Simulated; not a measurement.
Results of a calculation; reference values are marked as such.
Nd18+, 42 electrons, occupied as [Kr] 4d6. Code: a radial shooting solver on a logarithmic mesh with Libxc functionals. Model: scalar-relativistic Kohn-Sham, PBE, spin-unpolarised, spherical densities, point nucleus.

Local quantities along the radius. ELF = 1/(1 + alpha^2) is the electron localisation function; alpha = (tau - tau_W)/tau_unif compares the Pauli kinetic energy density with that of the uniform gas. tau is taken from the large components.

```
   r/bohr * ELF (the largest magnitude, 0.999, reaches the edge; | marks zero)
 0.001547 |                                                      *
 0.001983 |                                                      *
 0.002541 |                                                      *
 0.003256 |                                                      *
 0.004173 |                                                      *
 0.005348 |                                                      *
 0.006853 |                                                      *
 0.008781 |                                                      *
  0.01125 |                                                     *
  0.01442 |                                                   *
  0.01848 |                                              *
  0.02368 |                                *
  0.03035 |                   *
  0.03889 |                  *
  0.04983 |                            *
  0.06386 |                                       *
  0.08183 |                                       *
   0.1049 |                          *
   0.1344 |                 *
   0.1708 |                            *
   0.2189 |                                        *
   0.2805 |                                    *
   0.3595 |             *
   0.4606 |                   *
   0.5903 |                                         *
   0.7564 |                                        *
   0.9694 |                     *
    1.242 |  *
    1.592 *
     2.04 *
```

On this mesh the ELF has minima near r = 0.034, 0.13, 0.41 bohr, which separate the shells, and maxima near 0.072 (0.75), 0.25 (0.76), 0.67 (0.79).

Cost: the run behind this needed 0.14 s (wall time) on one thread of Arm Neoverse N1. The host was shared with other jobs, which can slow a run.
